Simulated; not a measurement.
Reaction (ligand exchange at a B–C bond): `CB(Cl)CN` + HCl → `CB(Cl)Cl` + CH₃NH₂

Program: an electronic-structure code. Geometries: PBE0-D4/def2-TZVP. ΔE: electronic, gas phase. CCSD(T)/CBS is the MP2 limit (def2-TZVPP, def2-QZVPP) plus CCSD(T) − MP2 in def2-TZVPP, frozen cores. This one scheme is used for every species. Each species was taken in one conformer, which may not be the lowest.

`CB(Cl)CN`:

Cartesian coordinates in Å:
```
C 0.148 1.082 1.546
B -0.349 0.494 0.193
Cl -1.711 1.281 -0.616
C 0.328 -0.732 -0.491
N -0.387 -1.381 -1.567
H -0.586 0.825 2.321
H 1.112 0.676 1.861
H 0.200 2.173 1.532
H 0.563 -1.458 0.300
H 1.321 -0.323 -0.777
H 0.227 -1.928 -2.154
H -0.865 -0.706 -2.149
```

HCl:

```xyz
2

Cl   -0.382    0.341   -0.383
H     0.382   -0.341    0.383
```

`CB(Cl)Cl`:

```xyz
7

C     0.032   -0.729    0.204
B     0.008    0.758   -0.239
Cl   -0.843    1.260   -1.685
Cl    0.787    2.002    0.716
H    -0.841   -0.899    0.847
H    -0.057   -1.417   -0.638
H     0.914   -0.974    0.797
```

CH₃NH₂:

Z-matrix (Å, degrees):
```
C
N 1 1.453
H 1 1.092 2 109.4
H 1 1.100 2 115.4 3 -121.6
H 1 1.092 2 109.4 3 116.8
H 2 1.012 1 110.6 3 62.6
H 2 1.012 1 110.6 3 -179.3
```

| level | ΔE (kJ/mol) |
| --- | --- |
| SCS-MP2/def2-TZVPP | -86.6 |
| MP2/CBS(def2) | -84.9 |

Problem. What does CCSD(T)/CBS give? (Estimate.)

Solution. Computed: -80.8 kJ/mol. The listed levels differ from it by -5.8, -4.1 kJ/mol.

Largest T1 diagnostic among the species: 0.011.

In def2-TZVPP, CCSD(T) changes the Hartree–Fock value by +8.4 kJ/mol (the triples alone add −0.4 kJ/mol) and MP2 changes it by +4.2 kJ/mol. The D4 term adds +4.6 kJ/mol with B3LYP and +2.8 kJ/mol with PBE0; it sums over pairs of atoms, weighted by their polarisabilities, and B3LYP, whose exchange is more repulsive, gets the larger term.

B3LYP here is the variant with VWN-RPA as its local correlation; programs differ in this.

CCSD(T)/CBS has its own doubt, a few kJ/mol and more with outer-core shells, so smaller differences from it don't rank the levels.

Wall-clock times of runs on species here (2 to 12 atoms): CCSD(T)/def2-QZVPP single point, 0.95 s on 2 threads; PBE0-D4/def2-TZVPP single point (4 runs), 0.2 to 3.3 s each on 2 to 4 threads; MP2/def2-QZVPP single point (3 runs), 4.9 to 27 s each on 2 to 4 threads; CCSD(T)/def2-TZVPP single point (4 runs), 0.25 s to 3.4 min each on 2 to 4 threads; PBE0-D4/def2-TZVP relaxation (4 runs), 0.65 to 51 s each on 2 to 4 threads; PBE0-D4/def2-TZVP vibrational analysis (3 runs), 1.5 to 52 s each on 2 to 4 threads. The processor was Arm Neoverse V1 (where recorded). Some hosts were shared with other jobs. The program was a development build.
